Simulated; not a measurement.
A set of 12 reactions (ligand exchange), with CCSD(T)/CBS values in kJ/mol:

| reaction | ΔE |
| --- | --- |
| `[NH2][Al]([OH])[SiH3]` + H–F → `[OH][Al]([F])[SiH3]` + NH₃ | -97.8 |
| `B[SiH2]CN` + `CB[SiH2]S` → `BS[SiH2]BC` + `NC[SiH3]` | -118.9 |
| `CC[SiH2][TeH]` + HBr → `CC[SiH2]Br` + H₂Te | -32.5 |
| `O[SiH](O)N[SiH2]Cl` + H–F → `O[SiH](O)N[SiH2]F` + HCl | -40.3 |
| `[NH2][Al]([OH])[SiH3]` + `C=C[Si](N)(O)F` → `C=C[Si](N)(F)O[SiH3]` + `[NH2][AlH][OH]` | -95.5 |
| `C#[C][AlH][GeH3]` + `O[SiH](O)O` → `O[SiH](O)[O][GeH3]` + `C#[C][AlH2]` | -4.4 |
| `[F][GeH2][SiH2]S` + NH₃ → `N[SiH2]S` + `[F][GeH3]` | -41.7 |
| `[CH3][GaH][CH2]S` + CH₃NH₂ → `C[NH][GaH][CH3]` + CH₃SH | -55.3 |
| `C[CH2][GeH2][Cl]` + HI → `[Cl][GeH2][I]` + `CC` | -88.2 |
| `Cl[CH2][SnH3]` + `NCF` → `FC[NH][SnH3]` + `CCl` | -19.1 |
| `[CH3][SnH2][CH3]` + `N=C=O` → `[CH3][SnH2][N]=C=O` + CH₄ | -79.3 |
| `C[CH2][AlH2]` + `N[SiH2][SiH3]` → `[AlH2][NH][SiH2][SiH3]` + `CC` | -128.5 |

Computed with an electronic-structure code on PBE0-D4/def2-TZVP structures; ΔE is electronic, products minus reactants. CCSD(T)/CBS is the MP2 limit (def2-TZVPP, def2-QZVPP) plus CCSD(T) − MP2 in def2-TZVPP, frozen cores. This one scheme is used for every species. Functionals use def2-TZVPP. B3LYP here is the variant with VWN-RPA as its local correlation; programs differ in this. def2 core potentials past Kr. For Br, Ga, Ge, I, Sn, Te outer-core shells are correlated without core-valence functions, which leaves a few kJ/mol of doubt a bond. Scalar relativity is left out up to krypton. One conformer a species, not always the lowest. Close contacts that the SMILES don't draw, and that count in the energies: S···Ga 2.67 Å in `[CH3][GaH][CH2]S`.

Q: Give the mean, mean absolute and largest difference (level minus CCSD(T)/CBS, kJ/mol) for: PBE-D4, B3LYP-D4, ωB97X-V, r2SCAN, PBE0, HF/def2-TZVPP, MP2/def2-TZVPP, CCSD/def2-TZVPP, HF/def2-QZVPP, MP2/def2-QZVPP, SCS-MP2/def2-QZVPP, HF/CBS(def2), MP2/CBS(def2), CCSD/CBS(def2). (An estimate is asked.)

A: The calculation gave: 
```json
{"level": "PBE-D4", "mean": "7.5", "mean absolute": "8.5", "largest": "28.2"}
{"level": "B3LYP-D4", "mean": "-2.4", "mean absolute": "2.7", "largest": "-6.1"}
{"level": "ωB97X-V", "mean": "-1.7", "mean absolute": "3.3", "largest": "-6.7"}
{"level": "r2SCAN", "mean": "-0.1", "mean absolute": "3.3", "largest": "8.9"}
{"level": "PBE0", "mean": "4.6", "mean absolute": "6.3", "largest": "21.0"}
{"level": "HF/def2-TZVPP", "mean": "-14.0", "mean absolute": "15.8", "largest": "-27.2"}
{"level": "MP2/def2-TZVPP", "mean": "-3.1", "mean absolute": "3.4", "largest": "-9.9"}
{"level": "CCSD/def2-TZVPP", "mean": "-2.1", "mean absolute": "3.5", "largest": "-7.0"}
{"level": "HF/def2-QZVPP", "mean": "-15.2", "mean absolute": "17.0", "largest": "-30.3"}
{"level": "MP2/def2-QZVPP", "mean": "-3.0", "mean absolute": "3.9", "largest": "-9.5"}
{"level": "SCS-MP2/def2-QZVPP", "mean": "-5.8", "mean absolute": "5.8", "largest": "-13.7"}
{"level": "HF/CBS(def2)", "mean": "-15.3", "mean absolute": "17.1", "largest": "-30.7"}
{"level": "MP2/CBS(def2)", "mean": "-2.3", "mean absolute": "4.0", "largest": "-9.4"}
{"level": "CCSD/CBS(def2)", "mean": "-1.3", "mean absolute": "2.1", "largest": "4.5"}
```

The largest T1 diagnostic in the set is 0.018, for `N=C=O` (customary mark 0.02).

CCSD(T)/CBS is a level of theory with its own doubt, and the functionals carry their triple-zeta basis error, so these figures describe this set and don't rank the functionals.

Wall-clock times of runs on species here (2 to 15 atoms): PBE-D4/def2-TZVPP single point (44 runs), 0.2 to 14 s each on 2 to 4 threads, plus one NVIDIA H100 GPU for 3 of the runs; B3LYP-D4/def2-TZVPP single point (44 runs), 0.25 to 13 s each on 2 to 4 threads, plus one NVIDIA H100 GPU for 3 of the runs; wB97X-V/def2-TZVPP single point (44 runs), 0.4 to 17 s each on 2 to 4 threads, plus one NVIDIA H100 GPU for 3 of the runs; MP2/def2-QZVPP single point (30 runs), 3.3 to 50 s each on 2 to 4 threads, plus one NVIDIA H100 GPU for 5 of the runs; CCSD(T)/def2-TZVPP single point (44 runs), 0.25 s to 11 min each on 2 to 4 threads, plus one NVIDIA H100 GPU for 7 of the runs; PBE0-D4/def2-TZVP vibrational analysis (34 runs), 1.2 s to 3.8 min each on 2 to 4 threads, plus one NVIDIA H100 GPU for one of the runs. They ran on various AMD EPYC, Arm Neoverse and Intel Xeon processors (where recorded). Some hosts and some GPUs were shared with other jobs. The program was a development build.
